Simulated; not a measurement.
Results of a calculation; reference values are marked as such.
Ts, configuration [Rn] 5f14 6d10 7s2 7p5 (a chosen configuration; the ground configuration is not known).

Level of theory: scalar-relativistic Kohn-Sham, revPBE, spin-polarised, spherical densities, finite nucleus; open shells are filled with parallel spins first (spin-orbit coupling, left out, can overturn this in heavy ions); Fermi nuclear charge, rms radius 6.13 fm (estimated from 0.836 A^(1/3) + 0.57 fm) (a radial shooting solver on a logarithmic mesh with Libxc functionals).

Energy parts (eV):
| part | energy |
|---|---|
| total | -1439204.54 |
| kinetic | 1989171.88 |
| electron-nucleus | -3910601.68 |
| Hartree | 502489.01 |
| exchange-correlation | -20263.75 |

Orbitals (lengths in bohr, moments of r in powers of bohr):
\begin{tabular}{lrrr}
orbital & occ. & eigenvalue (eV) & <r^2> \\ \hline
1s up & 1 & -217280.6 & 0.0001192 \\
1s down & 1 & -217280.6 & 0.0001192 \\
2s up & 1 & -45275.63 & 0.001723 \\
2s down & 1 & -45275.63 & 0.001723 \\
2p up & 3 & -32821.19 & 0.001900 \\
2p down & 3 & -32821.18 & 0.001900 \\
3s up & 1 & -12278.36 & 0.01134 \\
3s down & 1 & -12278.35 & 0.01134 \\
3p up & 3 & -8977.475 & 0.01422 \\
3p down & 3 & -8977.469 & 0.01422 \\
3d up & 5 & -7161.846 & 0.01228 \\
3d down & 5 & -7161.841 & 0.01228 \\
4s up & 1 & -3598.515 & 0.05058 \\
4s down & 1 & -3598.506 & 0.05058 \\
4p up & 3 & -2532.919 & 0.06628 \\
4p down & 3 & -2532.911 & 0.06628 \\
4d up & 5 & -1843.735 & 0.07172 \\
4d down & 5 & -1843.726 & 0.07172 \\
4f up & 7 & -1228.624 & 0.06407 \\
4f down & 7 & -1228.616 & 0.06407 \\
5s up & 1 & -984.9696 & 0.1919 \\
5s down & 1 & -984.9534 & 0.1919 \\
5p up & 3 & -626.2542 & 0.2641 \\
5p down & 3 & -626.2399 & 0.2641 \\
5d up & 5 & -370.6463 & 0.3345 \\
5d down & 5 & -370.6285 & 0.3345 \\
5f up & 7 & -140.1383 & 0.4506 \\
5f down & 7 & -140.1141 & 0.4506 \\
6s up & 1 & -206.0005 & 0.7507 \\
6s down & 1 & -205.9596 & 0.7507 \\
6p up & 3 & -103.0315 & 1.171 \\
6p down & 3 & -103.0003 & 1.171 \\
6d up & 5 & -31.1792 & 2.071 \\
6d down & 5 & -31.0719 & 2.058 \\
7s up & 1 & -24.6827 & 3.929 \\
7s down & 1 & -24.3117 & 3.894 \\
7p up & 3 & -6.3639 & 9.217 \\
7p down & 2 & -5.7923 & 9.414 \\
\end{tabular}

The highest occupied level is 7p down at -5.792 eV. Spin moment in Bohr magnetons: 1. The electron density at the nucleus is 6.524e+07 e/bohr^3 (large components only). The spin density at the nucleus is -72.83 e/bohr^3 (1s -2.64, 2s 1.27, 3s 0.79, 4s 0.22, 5s 0.71, 6s 0.88, 7s -74.06). The density falls to 0.001 e/bohr^3 at r = 4.84 bohr.

The run behind this took 0.48 s on one thread (processor not recorded).
